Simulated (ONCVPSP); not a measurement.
**radium, ONCV: configuration errors across variants**

| Quantity | Value |
| --- | --- |
| Element | Ra |
| Generator | ONCVPSP 4.0.1 |
| Type | optimised norm-conserving Vanderbilt (ONCV) |
| Functional | PBE |
| Relativity | scalar-relativistic |
| Frozen core | [Xe] 4f14 5d10 |
| Valence charge | 10 |
| Reference configuration | 6s2 6p6 7s2 |
| Partial waves | 6s+7s: rc 2.75 bohr, ncon 5, nbas 9, qcut 4.2 1/bohr, 2 projectors; 6p: rc 3.20 bohr, ncon 4, nbas 8, qcut 5.2 1/bohr, 2 projectors, debl 0.9 Ha; d scattering state at 0.35 Ha: rc 2.60 bohr, ncon 5, nbas 9, qcut 3.9 1/bohr, local |
| Local potential | the d channel |
| Core correction | polynomial model core, fcfact 0.35 |

In the d channel the program set the typed energies aside and used 0.050 Ha.

All-electron excitation energies from the reference (eV): (1) 6s2 6p6 7s1 5.446; (2) 6s2 6p6 7s0 15.593; (3) 6s2 6p6 7s1.5 2.169; (4) 6s1 6p6 7s2 39.953.

2 further variants failed, have other tests or too few solved ones, and are left out.

Errors AE − PS in meV (a dash: test not solved or not reliable):

```csv
change,(1),(2),(3),(4),bound ghosts,GHOST(+) flags above zero
base,-1.1,-4.2,-0.4,-117,none,none
s: qcut 2.8; p: qcut 3.4; d: qcut 2.6,-1.3,-6.0,-0.4,-226,none,none
s: qcut 3.3; p: qcut 4.1; d: qcut 3,-1.2,-5.3,-0.4,-184,none,none
```

Q: Give the same row for: s: qcut 4.9; p: qcut 6.1; d: qcut 4.6.

A: -1.2, -4.8, -0.4, -110; bound ghosts: none; GHOST(+) flags above zero: s.

Timing: 4 timed runs behind this took 4.3 to 4.8 s of wall time each, on one thread (processor not recorded).
